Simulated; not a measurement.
Values are calculated unless marked as measured or tabulated.
Species: Lr2+. Configuration: [Rn] 5f14 7s1 (the NIST ground configuration). Code: a radial shooting solver on a logarithmic mesh with Libxc functionals. Model: Dirac Kohn-Sham, LDA (Slater exchange, Perdew-Zunger correlation), spin-unpolarised, spherical densities, finite nucleus; Fermi nuclear charge, rms radius 5.95 fm (estimated from 0.836 A^(1/3) + 0.57 fm).

Spin-orbit splittings of the eigenvalues, e(l+1/2) - e(l-1/2), with zeta = 2 splitting/(2l+1) and mean radii in bohr:

| shell | occ. | splitting (eV) | zeta (eV) | <r> j=l-1/2 | <r> j=l+1/2 |
|---|---|---|---|---|---|
| 2p | 6 | 6823 | 4549 | 0.03734 | 0.04919 |
| 3p | 6 | 1618 | 1078 | 0.1150 | 0.1361 |
| 3d | 10 | 303.4 | 121.4 | 0.1165 | 0.1225 |
| 4p | 6 | 445.1 | 296.8 | 0.2621 | 0.3020 |
| 4d | 10 | 77.58 | 31.03 | 0.2948 | 0.3060 |
| 4f | 14 | 21.93 | 6.267 | 0.2873 | 0.2926 |
| 5p | 6 | 119.0 | 79.34 | 0.5494 | 0.6329 |
| 5d | 10 | 17.41 | 6.962 | 0.6866 | 0.7148 |
| 5f | 14 | 2.669 | 0.7625 | 0.9733 | 1.007 |
| 6p | 6 | 18.66 | 12.44 | 1.298 | 1.574 |

The run behind this took 0.26 s on one thread (processor not recorded).
